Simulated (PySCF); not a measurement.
Compound: InEt2(CH2SiH3), C₅H₁₅InSi.
SMILES: `C[CH2][In]([CH2]C)[CH2][SiH3]`

The closed-shell ground state was solved at several levels (PySCF, density fitting, gas phase). Isolated species at its PBE0-D3(BJ)/def2-SVP geometry (one conformer only). Atoms past krypton carry effective core potentials; spin–orbit coupling is left out.

```
                         level  basis functions  total energy (Eh)  HOMO (eV)  LUMO (eV)  gap (eV)  dipole (D)
           CAM-B3LYP/def2-SVPD              276          -678.7810      -7.95      -0.29      7.66        1.56
KT2/pcSseg-1 (def2-TZVP on In)              234          -686.2849      -5.63      -2.00      3.63        1.57
```

**Question.** Estimate the row for PBE0/pcSseg-1 (def2-TZVP on In), a basis of 234 functions; the other rows only guide the guess.

**Answer.** Total energy -678.7528 Eh, HOMO -6.66 eV, LUMO -1.12 eV, gap 5.54 eV, dipole 1.61 D.

**Question.** Over all these levels, which gives the widest orbital gap and which the narrowest?

**Answer.** CAM-B3LYP/def2-SVPD (range-separated hybrid) has the widest, 7.66 eV, and KT2/pcSseg-1 (def2-TZVP on In) (GGA) the narrowest, 3.63 eV. Functional and basis both differ between the two, so the spread mixes both effects.

**Question.** How far do the dipole and the HOMO energy spread over the levels?

**Answer.** The dipole runs from 1.56 to 1.61 D (mean 1.58 D) and the HOMO from -7.95 to -5.63 eV.

Wall time of the runs with 22 atoms in the input: PBE0/pcSseg-1 In:def2-TZVP NMR shielding, 2.8 min; KT2/pcSseg-1 In:def2-TZVP NMR shielding, 3.6 min; TDDFT CAM-B3LYP/def2-SVPD, 4.7 min. They ran on one thread of AMD EPYC. This isn't a like-for-like benchmark. The hosts were shared, so the times are rough.
